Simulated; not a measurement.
Harmonic frequencies (cm⁻¹) at PBE0-D4/def2-TZVP from the program: 31, 123, 134, 260, 540, 564, 647, 674, 742, 903, 999, 1158, 1174, 1200, 1207, 1453, 1476, 3033, 3040, 3080, 3081.

(1) Which molecule is it?
A. `C=C(F)BO`
B. `FC1C=N[SiH2]1`
C. `C1OC[SiH2]1`
D. `[Br][Al]1[CH2]O[CH2]1`

Answers

(1) D.

Wall times of runs on species here: PBE0-D4/def2-TZVP vibrational analysis (4 runs), 67 s to 2.7 min each. They ran on 2 to 4 threads of various AMD EPYC and Arm Neoverse processors (where recorded). Some shared hosts; development build.
